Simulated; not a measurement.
**Counterpoise correction, worked out**

The pair of Cu⁺ (SMILES [Cu+], atom 1) and C$_{2}$H$_{3}$N (SMILES CC#N, atoms 2–7), both closed shells, in one local arrangement (a lower one may exist), relaxed at PBE0-D4/def2-TZVP:

Cu1  (-1.043, 0.002, -3.227)
C2  (0.324, -0.001, 1.002)
C3  (-0.119, 0.000, -0.365)
N4  (-0.473, 0.001, -1.455)
H5  (1.127, -0.732, 1.124)
H6  (0.694, 0.993, 1.265)
H7  (-0.510, -0.263, 1.656)
(Å)

Computed with an electronic-structure code (basis: def2-TZVPPD); correlated methods freeze the cores. The 3s and 3p shells of Cu and Zn are frozen; filled d shells are correlated.

CCSD(T) total energies in eV:

| system | geometry | basis functions | energy |
| --- | --- | --- | --- |
| pair | pair | all | -48210.74418 |
| Cu⁺ | as in the pair | all (partner as ghosts) | -44602.02031 |
| C$_{2}$H$_{3}$N | as in the pair | all (partner as ghosts) | -3606.40278 |
| Cu⁺ | as in the pair | its own | -44601.95759 |
| C$_{2}$H$_{3}$N | as in the pair | its own | -3606.38396 |
| Cu⁺ | free (PBE0-D4 minimum) | its own | -44601.95759 |
| C$_{2}$H$_{3}$N | free (PBE0-D4 minimum) | its own | -3606.40071 |

Q: Work out the interaction energy with and without the counterpoise correction, the superposition error, and the binding energy from the relaxed fragments.

A: Without correction: -48210.74418 − (-44601.95759) − (-3606.38396) = -2.40263 eV.
With correction (each fragment in the whole basis): -48210.74418 − (-44602.02031) − (-3606.40278) = -2.32109 eV = -53.53 kcal/mol.
The superposition error is the difference, 0.08154 eV, 3 % of the uncorrected value: each fragment borrows its partner's functions.
Deformation from the free shapes: 0.00000 eV for Cu⁺ and 0.01675 eV for C$_{2}$H$_{3}$N.
Binding energy from relaxed fragments: -2.32109 + 0.00000 + 0.01675 = -2.30434 eV = -53.14 kcal/mol (electronic, without zero-point energy; negative means bound). For comparison, the corrected interaction energy by CCSD(T) at an estimated basis limit (MP2 extrapolated from triple and quadruple zeta, plus CCSD(T) − MP2 in triple zeta) is -2.468 eV; triple zeta with the correction binds less.

T1 diagnostic: at most 0.021.

For scale, one of the runs: CCSD(T)/def2-TZVPPD, 229 basis functions, launched by `dft run in.yaml --threads 4 --pin off --events-out ev --progress --plain --max-ram 9574MiB`. Time: 24 s of wall clock on 4 CPU threads of an Intel Xeon 6975P-C; the host was shared. Peak host memory: 4 GiB.
